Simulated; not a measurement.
Z-matrix (Å, degrees):
```
C
O 1 1.410
H 1 1.091 2 108.2
H 1 1.096 2 111.6 3 -119.4
H 1 1.095 2 111.3 3 119.3
Si 2 1.638 1 123.6 3 169.6
S 6 2.138 2 105.3 1 66.0
N 6 1.696 2 113.3 1 -174.5
H 6 1.485 2 109.2 1 -54.3
H 7 1.343 6 93.8 2 -176.1
H 8 1.007 6 120.7 2 77.6
H 8 1.007 6 120.5 2 -71.5
```

Charge 0, multiplicity 1.

**Question.** List the CAM-B3LYP/def2-TZVPP orbital energies in eV (the Gaussian-basis code of the program). (Estimate.)

**Answer.** The calculation gave: Occupied: -2419.42, -1801.81, -522.37, -391.05, -280.10, -217.50, -162.08, -161.98, -161.88, -146.20, -101.57, -101.53, -101.52, -29.90, -25.50, -21.95, -20.86, -16.63, -15.52, -14.65, -14.39, -14.18, -12.81, -12.21, -10.81, -10.35, -9.52, -9.42, -8.69. Lowest empty: 1.55, 1.85, 2.29, 2.56, 3.03, 3.39, 3.92, 4.11.
